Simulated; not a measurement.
Values are calculated unless marked as measured or tabulated.
Excited configurations of Pu61+: one electron is placed in a higher orbital outside [Ar] 3d10 4s2 4p2. The ground configuration is [Ar] 3d10 4s2 4p3. Level of theory: Dirac Kohn-Sham, BLYP, spin-unpolarised, spherical densities, point nucleus; open shells fill j = l - 1/2 first (a radial shooting solver on a logarithmic mesh with Libxc functionals). Excitation = E - E(ground); binding = E(ion) - E, where the ion is the core of charge +62; n* = 62/sqrt(2 binding) in atomic units. These energies are relativistic, and a one-electron ion of charge +62 with no core already has n* below n in this formula (Dirac formula, point nucleus: 5p1/2 4.907, 5d3/2 4.964, 5f5/2 4.981, 6s1/2 5.905, 7d3/2 6.959). The quantum defect is therefore taken as that value minus n*, so that it holds no relativistic shift of the bare ion.

5p1/2: excitation (eV) 1427.9; binding (eV) 2646.0; n* 4.446; quantum defect 0.462; eigenvalue (eV) -2622.1; <r> (bohr) 0.4642
5d3/2: excitation (eV) 1703.4; binding (eV) 2370.5; n* 4.697; quantum defect 0.267; eigenvalue (eV) -2347.8; <r> (bohr) 0.4872
5f5/2: excitation (eV) 1852.6; binding (eV) 2221.3; n* 4.852; quantum defect 0.129; eigenvalue (eV) -2197.4; <r> (bohr) 0.4712
6s1/2: excitation (eV) 2268.6; binding (eV) 1805.3; n* 5.382; quantum defect 0.522; eigenvalue (eV) -1791.4; <r> (bohr) 0.7020
7d3/2: excitation (eV) 2909.5; binding (eV) 1164.4; n* 6.702; quantum defect 0.257; eigenvalue (eV) -1156.0; <r> (bohr) 1.040

The Delta-SCF ionisation energy is 4073.9 eV (NIST Atomic Spectra Database: 4068 eV, theoretical). Self-interaction in the functional shifts the binding energies and quantum defects, so they are the method's values and not measured ones. Spin polarisation and multiplet splitting are left out, so open shells lie too high by an amount that depends on their filling.

Beside tabulated values, note that spin-unpolarised runs miss the spin-polarisation part of the exchange energy of open shells.

Run times: 7 timed runs behind this took 0.12 to 0.41 s of wall time each (median 0.14 s), on one thread (processor not recorded).
